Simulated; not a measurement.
Reaction (cleavage of the Si–B bond): `C[SiH2]BN` + `BO` → `BO[SiH2]C` + `BN`

Calculated with an electronic-structure code (gas phase, PBE0-D4/def2-TZVP geometries, no zero-point term in ΔE). CCSD(T)/CBS is the MP2 limit (def2-TZVPP, def2-QZVPP) plus CCSD(T) − MP2 in def2-TZVPP, frozen cores. This one scheme is used for every species. DFT in def2-TZVPP. HSE06 is defined as in plane-wave codes. One conformer a species, not always the lowest.

`C[SiH2]BN`:

```xyz
12

C    -0.015    1.099    1.696
Si    0.694   -0.179    0.510
B    -0.123   -0.061   -1.330
N    -0.714   -1.168   -1.922
H    -1.090    0.954    1.827
H     0.459    1.032    2.678
H     0.143    2.108    1.310
H     0.491   -1.546    1.088
H     2.173    0.022    0.422
H    -0.125    0.961   -1.961
H    -1.128   -1.151   -2.840
H    -0.765   -2.070   -1.478
```

`BO`:

Z-matrix (Å, degrees):
```
B
O 1 1.348
H 1 1.196 2 116.8
H 1 1.202 2 120.7 3 -180.0
H 2 0.961 1 113.5 3 180.0
```

`BO[SiH2]C`:

Cartesian coordinates in Å:
```
B -1.937 1.027 -0.549
O -0.820 0.849 0.178
Si 0.042 -0.509 0.601
C 1.770 -0.349 -0.056
H -2.502 0.079 -1.032
H -2.341 2.146 -0.700
H 0.039 -0.576 2.084
H -0.642 -1.709 0.048
H 2.371 -1.211 0.246
H 1.770 -0.301 -1.148
H 2.249 0.553 0.329
```

`BN`:

Cartesian coordinates in Å:
```
B -0.481 0.164 -0.456
N 0.495 -0.169 0.468
H -1.026 -0.710 -1.065
H -0.754 1.318 -0.621
H 0.993 0.513 1.015
H 0.774 -1.117 0.658
```

CCSD(T)/CBS gives -1.15 eV.

(1) Another level gave -0.94 eV. Which?
A. MP2/def2-TZVPP
B. ωB97X-V/def2-TZVPP
C. HSE06/def2-TZVPP
D. LDA (SPW92)/def2-TZVPP

Largest T1 diagnostic among the species: 0.014.

Answers

(1) D. LDA (SPW92) -0.94, HSE06 -1.00, MP2/def2-TZVPP -1.20, ωB97X-V -1.13 eV.

Leaving LDA and LC-ωPBE aside and taking each functional with its dispersion term where it has one, the values, not all of them listed here, spread over 0.36 eV, from BHLYP-D4 to PBE-D4. From BLYP to BHLYP (50 % exact exchange), in def2-TZVPP and without D4, ΔE moves by −0.17 eV.

CCSD(T)/CBS has its own doubt, a few kJ/mol and more with outer-core shells, so smaller differences from it don't rank the levels.

Wall times of runs on species here (5 to 12 atoms): PBE0-D4/def2-TZVPP single point (4 runs), 0.65 to 4.2 s each; BHLYP-D4/def2-TZVPP single point (4 runs), 0.6 to 4.3 s each; wB97X-V/def2-TZVPP single point (4 runs), 1.8 to 12 s each; PBE0-D4/def2-TZVP relaxation (4 runs), 3.3 to 37 s each; CCSD(T)/def2-QZVPP single point (2 runs), 18 to 37 s each; CCSD(T)/def2-TZVPP single point (4 runs), 2.1 s to 10 min each. They ran on 2 threads of AMD EPYC 9R45 or Arm Neoverse V2 (where recorded). Some hosts were shared, and the program was a development build.
